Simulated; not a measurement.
# Molecular dynamics of F₂H₄SSi

Input:

```yaml
crystal:
  periodic: [false, false, false]
  atoms:
    - { symbol: Si, position_ang: [-0.488867, 0.47838, -0.315742] }
    - { symbol: H, position_ang: [-0.491662, -1.238986, -0.482799] }
    - { symbol: F, position_ang: [-0.792127, 0.439962, -1.958014] }
    - { symbol: F, position_ang: [0.351233, 1.916168, -0.321688] }
    - { symbol: H, position_ang: [-1.72494, 0.591753, 0.505088] }
    - { symbol: H, position_ang: [0.102801, -1.248543, 0.364295] }
    - { symbol: S, position_ang: [0.975334, -0.402877, 1.513167] }
    - { symbol: H, position_ang: [2.068227, -0.535855, 0.69569] }
basis:
  gaussian: { orbitals: cc-pVDZ }
hamiltonian:
  xc: blyp
md:
  timestep: 0.5
  n_steps: 200
  ensemble: nve
  temperature: 300.0
  initial_velocities: maxwell_boltzmann
  seed: 10095
```

Run as:

```bash
$ dft run input.yaml --threads 2 --pin off --max-ram 3072MiB --backend cpu --events-out ev --progress --plain --runs-dir out
```

It starts at the highest image of a converged band. Of that band: Neighbouring images differ by up to 1.7 eV, so the band resolves the path poorly. A vibrational analysis at the climbing image gives one clearly imaginary mode, 1101i cm⁻¹: a first-order saddle point.

Output, in part (one step line in 4, the closing report, with atoms numbered from 0):

```
md step     0: t =     0.00 fs  T =   300.0 K  F+E_penalty+E_count = -24211.92361110 eV  E_kin = 0.232668 eV  conserved = -24211.69094311 eV  (26 SCF iters)
md step     4: t =     2.00 fs  T =   240.1 K  F+E_penalty+E_count = -24211.87664133 eV  E_kin = 0.186174 eV  conserved = -24211.69046754 eV  (29 SCF iters)
md step     8: t =     4.00 fs  T =   193.4 K  F+E_penalty+E_count = -24211.84012227 eV  E_kin = 0.149991 eV  conserved = -24211.69013105 eV  (29 SCF iters)
md step    12: t =     6.00 fs  T =   247.0 K  F+E_penalty+E_count = -24211.88219670 eV  E_kin = 0.191554 eV  conserved = -24211.69064229 eV  (29 SCF iters)
md step    16: t =     8.00 fs  T =   286.7 K  F+E_penalty+E_count = -24211.91283352 eV  E_kin = 0.222385 eV  conserved = -24211.69044875 eV  (29 SCF iters)
md step    20: t =    10.00 fs  T =   346.3 K  F+E_penalty+E_count = -24211.95888896 eV  E_kin = 0.268576 eV  conserved = -24211.69031327 eV  (31 SCF iters)
md step    24: t =    12.00 fs  T =   461.5 K  F+E_penalty+E_count = -24212.04884399 eV  E_kin = 0.357911 eV  conserved = -24211.69093339 eV  (30 SCF iters)
md step    28: t =    14.00 fs  T =   545.2 K  F+E_penalty+E_count = -24212.11306747 eV  E_kin = 0.422846 eV  conserved = -24211.69022165 eV  (29 SCF iters)
md step    32: t =    16.00 fs  T =   772.2 K  F+E_penalty+E_count = -24212.28977902 eV  E_kin = 0.598924 eV  conserved = -24211.69085496 eV  (29 SCF iters)
md step    36: t =    18.00 fs  T =   991.7 K  F+E_penalty+E_count = -24212.46073572 eV  E_kin = 0.769137 eV  conserved = -24211.69159889 eV  (29 SCF iters)
md step    40: t =    20.00 fs  T =  1018.4 K  F+E_penalty+E_count = -24212.48035513 eV  E_kin = 0.789830 eV  conserved = -24211.69052516 eV  (24 SCF iters)
md step    44: t =    22.00 fs  T =  1116.9 K  F+E_penalty+E_count = -24212.55660459 eV  E_kin = 0.866219 eV  conserved = -24211.69038545 eV  (25 SCF iters)
md step    48: t =    24.00 fs  T =  1347.5 K  F+E_penalty+E_count = -24212.73605405 eV  E_kin = 1.045052 eV  conserved = -24211.69100237 eV  (25 SCF iters)
md step    52: t =    26.00 fs  T =  1518.4 K  F+E_penalty+E_count = -24212.86903298 eV  E_kin = 1.177630 eV  conserved = -24211.69140325 eV  (24 SCF iters)
md step    56: t =    28.00 fs  T =  1539.2 K  F+E_penalty+E_count = -24212.88365251 eV  E_kin = 1.193711 eV  conserved = -24211.68994122 eV  (23 SCF iters)
md step    60: t =    30.00 fs  T =  1681.2 K  F+E_penalty+E_count = -24212.99485127 eV  E_kin = 1.303862 eV  conserved = -24211.69098950 eV  (25 SCF iters)
md step    64: t =    32.00 fs  T =  1747.9 K  F+E_penalty+E_count = -24213.04689883 eV  E_kin = 1.355566 eV  conserved = -24211.69133266 eV  (25 SCF iters)
md step    68: t =    34.00 fs  T =  1671.4 K  F+E_penalty+E_count = -24212.98637356 eV  E_kin = 1.296238 eV  conserved = -24211.69013601 eV  (25 SCF iters)
md step    72: t =    36.00 fs  T =  1769.7 K  F+E_penalty+E_count = -24213.06275212 eV  E_kin = 1.372515 eV  conserved = -24211.69023731 eV  (24 SCF iters)
md step    76: t =    38.00 fs  T =  2025.4 K  F+E_penalty+E_count = -24213.26216699 eV  E_kin = 1.570832 eV  conserved = -24211.69133542 eV  (25 SCF iters)
md step    80: t =    40.00 fs  T =  2124.7 K  F+E_penalty+E_count = -24213.33914486 eV  E_kin = 1.647854 eV  conserved = -24211.69129111 eV  (26 SCF iters)
md step    84: t =    42.00 fs  T =  2094.2 K  F+E_penalty+E_count = -24213.31393304 eV  E_kin = 1.624188 eV  conserved = -24211.68974525 eV  (23 SCF iters)
md step    88: t =    44.00 fs  T =  2239.0 K  F+E_penalty+E_count = -24213.42772342 eV  E_kin = 1.736442 eV  conserved = -24211.69128154 eV  (25 SCF iters)
md step    92: t =    46.00 fs  T =  2261.1 K  F+E_penalty+E_count = -24213.44497873 eV  E_kin = 1.753606 eV  conserved = -24211.69137259 eV  (25 SCF iters)
md step    96: t =    48.00 fs  T =  2123.1 K  F+E_penalty+E_count = -24213.33694427 eV  E_kin = 1.646596 eV  conserved = -24211.69034840 eV  (25 SCF iters)
md step   100: t =    50.00 fs  T =  2123.0 K  F+E_penalty+E_count = -24213.33668011 eV  E_kin = 1.646528 eV  conserved = -24211.69015216 eV  (25 SCF iters)
md step   104: t =    52.00 fs  T =  2297.6 K  F+E_penalty+E_count = -24213.47335354 eV  E_kin = 1.781903 eV  conserved = -24211.69145096 eV  (25 SCF iters)
md step   108: t =    54.00 fs  T =  2306.8 K  F+E_penalty+E_count = -24213.48014757 eV  E_kin = 1.789055 eV  conserved = -24211.69109265 eV  (25 SCF iters)
md step   112: t =    56.00 fs  T =  2232.9 K  F+E_penalty+E_count = -24213.42162796 eV  E_kin = 1.731711 eV  conserved = -24211.68991676 eV  (25 SCF iters)
md step   116: t =    58.00 fs  T =  2309.7 K  F+E_penalty+E_count = -24213.48261426 eV  E_kin = 1.791329 eV  conserved = -24211.69128570 eV  (25 SCF iters)
md step   120: t =    60.00 fs  T =  2276.3 K  F+E_penalty+E_count = -24213.45619728 eV  E_kin = 1.765390 eV  conserved = -24211.69080684 eV  (26 SCF iters)
md step   124: t =    62.00 fs  T =  2224.1 K  F+E_penalty+E_count = -24213.41525296 eV  E_kin = 1.724885 eV  conserved = -24211.69036761 eV  (25 SCF iters)
md step   128: t =    64.00 fs  T =  2296.5 K  F+E_penalty+E_count = -24213.47162868 eV  E_kin = 1.781094 eV  conserved = -24211.69053461 eV  (26 SCF iters)
md step   132: t =    66.00 fs  T =  2423.3 K  F+E_penalty+E_count = -24213.57081852 eV  E_kin = 1.879427 eV  conserved = -24211.69139191 eV  (25 SCF iters)
md step   136: t =    68.00 fs  T =  2392.2 K  F+E_penalty+E_count = -24213.54589064 eV  E_kin = 1.855323 eV  conserved = -24211.69056726 eV  (25 SCF iters)
md step   140: t =    70.00 fs  T =  2366.1 K  F+E_penalty+E_count = -24213.52572626 eV  E_kin = 1.835025 eV  conserved = -24211.69070106 eV  (25 SCF iters)
md step   144: t =    72.00 fs  T =  2323.8 K  F+E_penalty+E_count = -24213.49359943 eV  E_kin = 1.802234 eV  conserved = -24211.69136590 eV  (25 SCF iters)
md step   148: t =    74.00 fs  T =  2140.3 K  F+E_penalty+E_count = -24213.35023289 eV  E_kin = 1.659921 eV  conserved = -24211.69031167 eV  (26 SCF iters)
md step   152: t =    76.00 fs  T =  2086.1 K  F+E_penalty+E_count = -24213.30814465 eV  E_kin = 1.617898 eV  conserved = -24211.69024647 eV  (26 SCF iters)
md step   156: t =    78.00 fs  T =  2196.8 K  F+E_penalty+E_count = -24213.39475580 eV  E_kin = 1.703713 eV  conserved = -24211.69104309 eV  (25 SCF iters)
md step   160: t =    80.00 fs  T =  2249.4 K  F+E_penalty+E_count = -24213.43575609 eV  E_kin = 1.744557 eV  conserved = -24211.69119889 eV  (25 SCF iters)
md step   164: t =    82.00 fs  T =  2229.4 K  F+E_penalty+E_count = -24213.41886442 eV  E_kin = 1.729035 eV  conserved = -24211.68982956 eV  (26 SCF iters)
md step   168: t =    84.00 fs  T =  2392.5 K  F+E_penalty+E_count = -24213.54694669 eV  E_kin = 1.855539 eV  conserved = -24211.69140749 eV  (25 SCF iters)
md step   172: t =    86.00 fs  T =  2415.1 K  F+E_penalty+E_count = -24213.56443074 eV  E_kin = 1.873034 eV  conserved = -24211.69139667 eV  (25 SCF iters)
md step   176: t =    88.00 fs  T =  2273.8 K  F+E_penalty+E_count = -24213.45368009 eV  E_kin = 1.763483 eV  conserved = -24211.69019699 eV  (25 SCF iters)
md step   180: t =    90.00 fs  T =  2299.1 K  F+E_penalty+E_count = -24213.47343020 eV  E_kin = 1.783121 eV  conserved = -24211.69030904 eV  (26 SCF iters)
md step   184: t =    92.00 fs  T =  2455.6 K  F+E_penalty+E_count = -24213.59603420 eV  E_kin = 1.904448 eV  conserved = -24211.69158639 eV  (26 SCF iters)
md step   188: t =    94.00 fs  T =  2396.4 K  F+E_penalty+E_count = -24213.54975143 eV  E_kin = 1.858531 eV  conserved = -24211.69122055 eV  (25 SCF iters)
md step   192: t =    96.00 fs  T =  2242.2 K  F+E_penalty+E_count = -24213.42864440 eV  E_kin = 1.738981 eV  conserved = -24211.68966292 eV  (24 SCF iters)
md step   196: t =    98.00 fs  T =  2308.9 K  F+E_penalty+E_count = -24213.48212826 eV  E_kin = 1.790669 eV  conserved = -24211.69145884 eV  (24 SCF iters)
md step   200: t =   100.00 fs  T =  2243.1 K  F+E_penalty+E_count = -24213.43058719 eV  E_kin = 1.739638 eV  conserved = -24211.69094881 eV  (26 SCF iters)
Total energy: -24213.43094796 eV, -889.8271748845 hartree
Atom 0 at    -0.933215     0.596766    -1.239674 Å, force     0.100023    -0.924909     0.701751 eV/Å
Atom 1 at    -0.146228    -0.633004    -1.390150 Å, force    -0.075100    -0.662075    -0.602211 eV/Å
Atom 2 at    -1.337555     1.297042    -2.667160 Å, force     0.149548     0.336284    -0.174605 eV/Å
Atom 3 at     0.242397     1.384051    -0.378719 Å, force    -0.467122     0.791459     0.048612 eV/Å
Atom 4 at    -2.238076     0.336258    -0.517019 Å, force     0.298244     0.437644     0.033411 eV/Å
Atom 5 at     2.250004    -0.832003     1.411045 Å, force    -0.337164     0.072681     1.370195 eV/Å
Atom 6 at     1.666902    -0.705619     2.718069 Å, force     0.811723    -0.216878    -0.755329 eV/Å
Atom 7 at     2.804826    -1.097248     3.439145 Å, force    -0.480151     0.165794    -0.621824 eV/Å
Dipole moment:     0.043966    -0.230153     0.000515 e Å
```

All steps were run. The conserved energy stayed within 0.17 meV per atom of its start (net change -0.00075 meV per atom), so the integration is sound. The kinetic energy rose, since the run started high on the potential surface and went downhill. It ends in pieces (F2H2Si + H2S), so much of that is their flight and rotation, not heat. A run of 0.1 ps of so small a system gives no equilibrium averages. The orbitals stay closed-shell, which can raise the energy where a bond breaks towards radicals; this wasn't checked here.

Between its relaxed ends the band would form Si1–S7, H2–H6 and break Si1–H2, H6–S7. These pairs go: Si1–S7 2.50 → 4.91 Å, H2–H6 1.03 → 3.69 Å, Si1–H2 1.73 → 1.47 Å, H6–S7 1.67 → 1.44 Å. In the last frame they stand as before the step (other bonds may differ from the relaxed reactants and products). It ends as F2H2Si + H2S. Pairs count as bonded within 1.25 times the sum of covalent radii (0.12 Å more for H–H).

Last frame:

```xyz
8
Properties=species:S:1:pos:R:3
Si -0.933 0.597 -1.240
H -0.146 -0.633 -1.390
F -1.338 1.297 -2.667
F 0.242 1.384 -0.379
H -2.238 0.336 -0.517
H 2.250 -0.832 1.411
S 1.667 -0.706 2.718
H 2.805 -1.097 3.439
```

Time of the run: 2.2 min on 2 threads of AMD EPYC 9R14 (Zen 4), with other jobs on the host, peak memory 0.14 GiB.
